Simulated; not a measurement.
C2H4S, SMILES `[CH2]S[CH2]` (charge 0, multiplicity 1).

Cartesian coordinates (Å):
```xyz
7

C      1.3594     0.1082    -0.1655
S      0.0891    -0.8799     0.0567
C     -1.3556    -0.1464     0.1777
H      1.2787     1.1823    -0.2322
H      2.3157    -0.3817    -0.2446
H     -2.1956    -0.8049     0.3243
H     -1.4917     0.9224     0.1186
```
Charge 0, spin multiplicity 1.

Problem. Give the natural occupations of the active orbitals, the CASSCF energy and the corrected energy for frozen-core SC-NEVPT2@CASSCF(2e,2o)/cc-pVTZ // B3LYP-D3(BJ)/def2-TZVP run with an electronic-structure code.

Solution. 
| Quantity | Value |
|---|---|
| natural occupations | 1.81, 0.19 |
| CASSCF energy | -475.5636 Ha |
| corrected energy | -476.0629 Ha |
